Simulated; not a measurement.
Q: Coherent X-ray form factor from a spherical all-electron density. Method: Dirac Kohn-Sham, BLYP, spin-unpolarised, spherical densities, point nucleus; computed with a radial shooting solver on a logarithmic mesh with Libxc functionals.

sin(theta)/lambda (1/angstrom),f0 (electrons)
0.05,63.895
0.1,63.580
0.15,63.062
0.2,62.350
0.25,61.456
0.3,60.394
0.4,57.839
0.5,54.838
0.6,51.548
0.8,44.687
1,38.168
1.25,31.207
1.5,25.762
2,18.745

The species is in the configuration that NIST lists as its ground one. Which atom or ion scatters so?

A: The curium ion Cm32+, [Kr] 4d10 4f14 5s2 5p2. Extrapolating in s^2 from the first two rows gives f0(0) = 64.0, near the electron count 64; among species with that count, the fall with angle is slower the higher Z, and the table is that of Z = 96; from so few rows the species is fixed only to a neighbour or two.

Run time: the run behind this took 0.2 s on one thread of Arm Neoverse N1. The host was shared, so the time is rough.
